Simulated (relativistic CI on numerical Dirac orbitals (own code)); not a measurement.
Calculated at this level of theory: Dirac-Coulomb-Breit CI, separate exchange-only KLI orbitals for each configuration, model QED (radiative potential, 1s self-energy scaled to tabulated hydrogen-like ionisation energies), unscaled Slater integrals (own radial code, finite nucleus).

The strongest absorption lines from the ground level of an ion, among the configurations computed and to levels below about 616 eV (vacuum wavelength in nm, gf): 2.7575 (0.65), 2.7959 (2.6), 3.6746 (4.2), 3.6763 (3), 3.6796 (6.5), 4.4173 (1.2), 6.4069 (5.7), 6.5225 (2.8).

Task: Which ion is it?
A. Fm³³⁺
B. Sg³⁷⁺
C. Lr³⁶⁺
D. Sg³⁹⁺

Result: D. Sg³⁹⁺ has 67 electrons and the ground level 4f14 5s2 5p5 2P°_3/2; the strongest line goes to 4f14 5s2 5p4 5d 2D_5/2. The pattern of lines fixes the number of electrons, and along that sequence the line energies rise steadily with the charge (about as its square where n changes within one kind of shell, about linearly where n is kept but much faster in heavy ions where fine structure, which grows about as Z⁴, sets the gap, and irregularly where shells cross), which fixes Z. Configurations outside the model, such as inner-shell arrays, can give stronger lines. At this charge energies of transitions that change n are usually good to better than 1 %, and those within a shell (Δn = 0) to a few per cent.

LS names give the leading component of a level, which can be under half, so a name can repeat, a term be missing and a line seem to break the LS rules.

Cost: the calculation behind this needed 1.9 s (wall time) on one thread of Arm Neoverse N1. The host was shared, so the time is rough.
